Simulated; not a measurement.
Harmonic frequencies (cm⁻¹) at PBE0-D4/def2-TZVP from the program: 192, 198, 215, 230, 258, 306, 314, 557, 621, 634, 740, 742, 1038, 3891, 3897.

Each molecule was computed in one conformer, which needn't be the lowest.

(1) Which molecule is it?
A. `[F][W]([F])([F])([F])([F])[F]`
B. `[CH3][W](=[O])(=[O])[F]`
C. `[O]=[W]([OH])([OH])=[S]`
D. `[OH][W]([F])(=[S])=[S]`

## Answers

(1) C.

Wall times of runs on species here: PBE0-D4/def2-TZVP vibrational analysis (4 runs), 67 s to 2.4 min each. They ran on 2 to 4 threads of various AMD EPYC, Arm Neoverse and Intel Xeon processors, plus one NVIDIA H100 GPU for one of the runs. Shared hosts and GPUs; development build.
